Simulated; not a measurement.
Born–Oppenheimer molecular dynamics of C2H7AlFO (12 atoms, charge 0, multiplicity 2). It starts at the highest image of a converged band, a first-order saddle point between two minima.

Computed with UKS PBE0-D4/def2-SVP.

```yaml
ensemble: NVE (velocity Verlet)
time_step: 0.5 fs
steps_asked: 200
starting_velocities_drawn_for: 100 K
seed: 10690
```

Frames 1 fs apart, positions in Å, forces in eV/Å.

Velocities at 0 fs (Å/ps):

```
Al -0.35 -0.23 -1.25
H 10.95 -5.37 4.10
C -2.17 -0.87 -3.50
H 1.98 -6.08 19.20
H 12.20 -8.10 1.01
C -2.13 1.57 0.95
H -1.20 12.31 6.32
H 2.81 -6.97 6.58
H 21.76 -9.18 -9.12
O 0.54 0.86 -1.64
H -9.22 -3.38 -2.61
F 0.68 0.58 3.42
```

```xyz
12
Properties=species:S:1:pos:R:3:forces:R:3 time_fs=0 energy_less_start_eV=0.000 T=100
Al -0.075 0.117 -0.064 0.00 -0.01 -0.01
H -0.270 0.951 1.637 0.00 0.00 0.01
C 1.704 0.053 -0.870 0.00 0.01 -0.01
H 1.904 -1.015 -1.078 0.00 0.00 0.00
H 1.643 0.536 -1.862 0.00 0.00 0.00
C 2.824 0.666 -0.033 0.01 -0.01 0.01
H 3.811 0.555 -0.512 0.00 0.00 0.00
H 2.667 1.745 0.133 -0.01 0.00 0.00
H 2.893 0.200 0.963 0.00 0.00 0.00
O -1.356 -0.809 -0.704 0.00 0.01 0.00
H -2.268 -0.818 -0.412 0.00 0.00 0.00
F 0.051 -0.080 1.861 0.00 0.01 0.00
12
Properties=species:S:1:pos:R:3:forces:R:3 time_fs=1 energy_less_start_eV=0.007 T=95
Al -0.076 0.117 -0.065 -0.01 0.05 -0.05
H -0.259 0.946 1.642 -0.01 0.01 0.04
C 1.702 0.052 -0.874 0.17 -0.13 0.34
H 1.906 -1.021 -1.058 -0.03 0.06 -0.05
H 1.655 0.528 -1.861 -0.04 0.06 -0.23
C 2.822 0.668 -0.032 0.06 -0.23 -0.08
H 3.810 0.567 -0.506 0.05 -0.02 -0.13
H 2.670 1.738 0.140 -0.09 0.25 0.07
H 2.915 0.190 0.954 -0.10 -0.02 0.10
O -1.355 -0.809 -0.705 -0.46 -0.04 0.12
H -2.276 -0.821 -0.415 0.44 0.01 -0.13
F 0.052 -0.079 1.864 0.01 -0.01 0.01
12
Properties=species:S:1:pos:R:3:forces:R:3 time_fs=2 energy_less_start_eV=0.021 T=84
Al -0.076 0.117 -0.066 -0.02 0.11 -0.09
H -0.249 0.941 1.646 -0.02 0.03 0.06
C 1.700 0.052 -0.877 0.32 -0.23 0.60
H 1.908 -1.026 -1.040 -0.05 0.12 -0.11
H 1.667 0.520 -1.862 -0.08 0.09 -0.38
C 2.820 0.669 -0.031 0.12 -0.39 -0.14
H 3.809 0.579 -0.501 0.08 -0.04 -0.24
H 2.672 1.734 0.147 -0.16 0.41 0.12
H 2.935 0.181 0.946 -0.19 -0.02 0.17
O -1.355 -0.808 -0.707 -0.67 -0.08 0.18
H -2.281 -0.825 -0.419 0.64 0.02 -0.19
F 0.052 -0.079 1.867 0.02 -0.02 0.01
12
Properties=species:S:1:pos:R:3:forces:R:3 time_fs=3 energy_less_start_eV=0.031 T=76
Al -0.076 0.116 -0.068 -0.04 0.16 -0.14
H -0.238 0.936 1.651 -0.03 0.04 0.08
C 1.698 0.050 -0.879 0.44 -0.25 0.73
H 1.909 -1.030 -1.022 -0.06 0.14 -0.17
H 1.678 0.514 -1.867 -0.10 0.07 -0.39
C 2.818 0.670 -0.030 0.20 -0.43 -0.15
H 3.809 0.591 -0.498 0.06 -0.05 -0.31
H 2.672 1.733 0.156 -0.20 0.42 0.15
H 2.954 0.172 0.939 -0.28 0.00 0.17
O -1.355 -0.807 -0.708 -0.55 -0.10 0.14
H -2.280 -0.828 -0.424 0.52 0.03 -0.14
F 0.053 -0.078 1.871 0.03 -0.04 0.02
12
Properties=species:S:1:pos:R:3:forces:R:3 time_fs=4 energy_less_start_eV=0.036 T=72
Al -0.077 0.116 -0.069 -0.06 0.20 -0.19
H -0.227 0.931 1.657 -0.04 0.06 0.10
C 1.696 0.049 -0.882 0.53 -0.18 0.71
H 1.910 -1.033 -1.006 -0.06 0.14 -0.22
H 1.688 0.508 -1.876 -0.12 -0.01 -0.27
C 2.816 0.671 -0.030 0.29 -0.32 -0.12
H 3.810 0.602 -0.498 0.00 -0.04 -0.33
H 2.670 1.737 0.165 -0.21 0.27 0.14
H 2.970 0.162 0.934 -0.35 0.04 0.13
O -1.355 -0.806 -0.710 -0.15 -0.11 0.03
H -2.273 -0.830 -0.431 0.12 0.02 -0.02
F 0.054 -0.077 1.874 0.05 -0.06 0.03
12
Properties=species:S:1:pos:R:3:forces:R:3 time_fs=5 energy_less_start_eV=0.044 T=66
Al -0.077 0.116 -0.070 -0.08 0.25 -0.23
H -0.217 0.927 1.664 -0.05 0.07 0.12
C 1.696 0.048 -0.883 0.59 -0.05 0.59
H 1.910 -1.035 -0.992 -0.06 0.09 -0.26
H 1.697 0.502 -1.887 -0.14 -0.12 -0.05
C 2.815 0.672 -0.029 0.39 -0.13 -0.07
H 3.811 0.613 -0.502 -0.10 -0.04 -0.31
H 2.667 1.742 0.177 -0.19 0.01 0.11
H 2.983 0.153 0.931 -0.40 0.09 0.06
O -1.356 -0.806 -0.711 0.35 -0.10 -0.11
H -2.266 -0.833 -0.439 -0.37 0.00 0.12
F 0.054 -0.077 1.878 0.06 -0.08 0.04
12
Properties=species:S:1:pos:R:3:forces:R:3 time_fs=6 energy_less_start_eV=0.053 T=59
Al -0.078 0.116 -0.072 -0.10 0.29 -0.27
H -0.208 0.924 1.672 -0.05 0.07 0.13
C 1.695 0.046 -0.884 0.62 0.09 0.44
H 1.909 -1.036 -0.981 -0.04 0.03 -0.29
H 1.704 0.495 -1.899 -0.16 -0.21 0.17
C 2.813 0.672 -0.029 0.46 0.08 -0.02
H 3.810 0.624 -0.508 -0.19 -0.03 -0.26
H 2.661 1.748 0.189 -0.16 -0.25 0.05
H 2.993 0.145 0.928 -0.42 0.13 -0.01
O -1.356 -0.805 -0.712 0.64 -0.10 -0.19
H -2.262 -0.836 -0.445 -0.67 -0.01 0.21
F 0.055 -0.076 1.881 0.07 -0.09 0.04
12
Properties=species:S:1:pos:R:3:forces:R:3 time_fs=7 energy_less_start_eV=0.057 T=56
Al -0.078 0.117 -0.074 -0.11 0.34 -0.29
H -0.199 0.921 1.681 -0.05 0.07 0.13
C 1.695 0.045 -0.885 0.63 0.19 0.32
H 1.909 -1.036 -0.972 -0.02 -0.04 -0.30
H 1.710 0.485 -1.909 -0.17 -0.26 0.34
C 2.812 0.672 -0.028 0.48 0.24 -0.02
H 3.808 0.634 -0.517 -0.26 -0.02 -0.19
H 2.654 1.752 0.202 -0.13 -0.44 0.00
H 2.998 0.138 0.925 -0.42 0.15 -0.05
O -1.356 -0.804 -0.714 0.54 -0.13 -0.16
H -2.264 -0.839 -0.449 -0.57 0.00 0.18
F 0.056 -0.076 1.885 0.07 -0.10 0.04
12
Properties=species:S:1:pos:R:3:forces:R:3 time_fs=8 energy_less_start_eV=0.052 T=60
Al -0.079 0.117 -0.075 -0.10 0.39 -0.30
H -0.190 0.919 1.692 -0.06 0.06 0.13
C 1.696 0.043 -0.885 0.61 0.22 0.28
H 1.908 -1.037 -0.967 0.00 -0.08 -0.30
H 1.715 0.474 -1.915 -0.18 -0.25 0.41
C 2.812 0.673 -0.028 0.45 0.31 -0.06
H 3.804 0.644 -0.528 -0.27 -0.01 -0.12
H 2.646 1.752 0.214 -0.10 -0.51 -0.04
H 2.999 0.132 0.921 -0.38 0.14 -0.06
O -1.356 -0.804 -0.716 0.11 -0.17 -0.05
H -2.272 -0.841 -0.452 -0.15 0.02 0.06
F 0.057 -0.076 1.888 0.08 -0.10 0.05
12
Properties=species:S:1:pos:R:3:forces:R:3 time_fs=9 energy_less_start_eV=0.044 T=66
Al -0.079 0.117 -0.077 -0.10 0.43 -0.30
H -0.182 0.917 1.704 -0.05 0.03 0.12
C 1.696 0.042 -0.886 0.57 0.16 0.33
H 1.907 -1.039 -0.964 0.01 -0.10 -0.27
H 1.717 0.460 -1.918 -0.18 -0.18 0.36
C 2.812 0.674 -0.027 0.36 0.27 -0.14
H 3.796 0.654 -0.539 -0.23 -0.01 -0.06
H 2.637 1.746 0.227 -0.09 -0.45 -0.06
H 2.996 0.128 0.917 -0.31 0.11 -0.04
O -1.356 -0.804 -0.717 -0.39 -0.22 0.07
H -2.281 -0.844 -0.454 0.34 0.05 -0.07
F 0.058 -0.075 1.892 0.08 -0.09 0.05
12
Properties=species:S:1:pos:R:3:forces:R:3 time_fs=10 energy_less_start_eV=0.035 T=73
Al -0.080 0.118 -0.079 -0.09 0.47 -0.29
H -0.174 0.916 1.716 -0.05 0.01 0.11
C 1.698 0.041 -0.886 0.51 0.01 0.46
H 1.906 -1.041 -0.963 0.01 -0.07 -0.23
H 1.718 0.444 -1.918 -0.17 -0.06 0.20
C 2.812 0.675 -0.027 0.22 0.13 -0.25
H 3.787 0.664 -0.552 -0.14 0.00 -0.01
H 2.627 1.737 0.238 -0.10 -0.26 -0.06
H 2.991 0.125 0.913 -0.22 0.05 0.01
O -1.355 -0.803 -0.719 -0.68 -0.26 0.14
H -2.287 -0.846 -0.456 0.62 0.07 -0.14
F 0.059 -0.075 1.895 0.08 -0.07 0.05
12
Properties=species:S:1:pos:R:3:forces:R:3 time_fs=11 energy_less_start_eV=0.027 T=80
Al -0.080 0.118 -0.081 -0.08 0.49 -0.30
H -0.167 0.915 1.730 -0.04 -0.03 0.10
C 1.700 0.040 -0.885 0.43 -0.18 0.63
H 1.905 -1.044 -0.965 0.02 -0.03 -0.17
H 1.718 0.427 -1.915 -0.16 0.09 -0.01
C 2.812 0.676 -0.027 0.05 -0.07 -0.36
H 3.776 0.674 -0.564 -0.01 0.00 0.03
H 2.616 1.725 0.250 -0.11 0.00 -0.04
H 2.983 0.122 0.908 -0.12 -0.02 0.06
O -1.356 -0.803 -0.720 -0.65 -0.27 0.13
H -2.287 -0.848 -0.460 0.59 0.07 -0.13
F 0.060 -0.075 1.899 0.08 -0.05 0.05
```

Of the whole run (100 fs, mean temperature of the second half 132 K): The conserved energy stayed within 0.037 meV per atom of its start (net change 0.02 meV per atom), so the integration is sound. The kinetic energy rose, since the run started high on the potential surface and went downhill. It ends in pieces (C2H6AlO + FH), so much of that is their flight and rotation, not heat. A run of 0.1 ps of so small a system gives no equilibrium averages.

Run time: 5.9 min on 4 threads of Arm Neoverse V2, with other jobs on the host, peak memory 0.32 GiB.
